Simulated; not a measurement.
Molecule: BiI, charge 0, multiplicity 3. 
Coordinates optimised at B3LYP-D3(BJ)/def2-TZVP:
```xyz
2

Bi     0.0000     0.0000    -1.0918
I      0.0000     0.0000     1.7097
```
Charge 0, spin multiplicity 3.

Wanted: vertical ionisation energy (to the doublet state of charge +1; each state is the SCF solution reached for its spin), in eV. Frozen core in correlated methods unless marked; unrestricted references for open shells; no spin-orbit coupling. Frozen are the shells of the preceding noble gas and the d and f shells that filled before the atom's block. Past Kr the def2 sets carry scalar-relativistic core potentials. Basis-set limits of correlation are two-point, X^-3; Hartree-Fock from the larger set.

```csv
level,program,vertical ionisation energy (eV)
SVWN5/def2-TZVPD,unnamed code,8.03
```

Task: Predict the CCSD(T)/CBS(def2-TZVPPD,def2-QZVPPD) result.

Result: 8.15 eV, so SVWN5/def2-TZVPD differs from it by -0.12 eV.
